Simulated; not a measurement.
A nudged elastic band was laid between two geometries of GeH₄O (6 atoms, charge 0, multiplicity 1).

Theory: RKS B3LYP-D4/def2-SVP.

```json
{
  "movable images": "7",
  "climbing image": "yes",
  "spring": "5.0 eV/Å²",
  "optimiser": "quadratic models (default)",
  "start path": "through a guess of the saddle point",
  "force threshold": "0.05 eV/Å",
  "iteration limit": "60",
  "end points": "relaxed"
}
```

Initial state:

```xyz
6
Properties=species:S:1:pos:R:3
Ge 0.210 -0.046 0.131
H 0.102 0.050 1.671
H 1.669 0.091 -0.327
O -0.627 1.335 -0.646
H -1.575 1.349 -0.464
H -0.399 -1.386 -0.347
```

Final state:

```xyz
6
Properties=species:S:1:pos:R:3
Ge 0.045 -0.149 -1.130
H 1.131 -0.202 1.499
H 1.679 0.163 1.112
O -0.953 1.343 -0.996
H -1.701 1.283 -0.385
H -0.819 -1.045 -0.082
```

Problem. Which bonds break or form, and what moves?

Solution. Bonds broken: Ge1–H2, Ge1–H3. Bonds formed: H2–H3. GeH4O becomes GeH2O + H2.

Problem. What energy profile does the band end with?

Solution. It converged. The highest image is number 4 of 0 to 8, 2.49 eV above the first end and 1.42 eV above the last; the last end lies 1.07 eV above the first. A vibrational analysis at the climbing image gives one clearly imaginary mode, 1268i cm⁻¹: a first-order saddle point. The orbitals stay closed-shell, which can raise the energy where a bond breaks towards radicals; this wasn't checked here.

```csv
image,path coordinate (Å),energy (eV),Ge1–H2 (Å),Ge1–H3 (Å),H2–H3 (Å)
0,0.00,0.00,1.55,1.54,2.54
1,0.36,0.09,1.53,1.53,2.37
2,0.71,0.69,1.53,1.52,2.02
3,1.07,1.80,1.61,1.51,1.67
4,1.43,2.49,1.78,1.56,1.33
5,1.82,1.68,1.98,1.77,0.92
6,2.22,1.15,2.32,2.19,0.78
7,2.61,1.08,2.62,2.55,0.77
8,3.01,1.07,2.85,2.79,0.76
```

Problem. What is the geometry of the highest image?

Solution. 
```xyz
6
Properties=species:S:1:pos:R:3:forces:R:3
Ge 0.299 -0.084 -0.525 0.00 0.00 0.00
H 0.409 -0.047 1.254 0.00 0.00 0.00
H 1.464 0.192 0.478 0.00 0.00 0.00
O -0.764 1.338 -0.804 0.00 0.00 0.00
H -1.527 1.357 -0.212 0.00 0.00 0.00
H -0.499 -1.362 -0.173 0.00 0.00 0.00
```

Problem. What are the harmonic wavenumbers there?

Solution. 1268i, 297, 522, 619, 641, 684, 905, 973, 1329, 2066, 2095, 3836 cm⁻¹.

Time of the run: 3.5 min on 1 thread of Arm Neoverse V1, with other jobs on the host, peak memory 0.13 GiB.
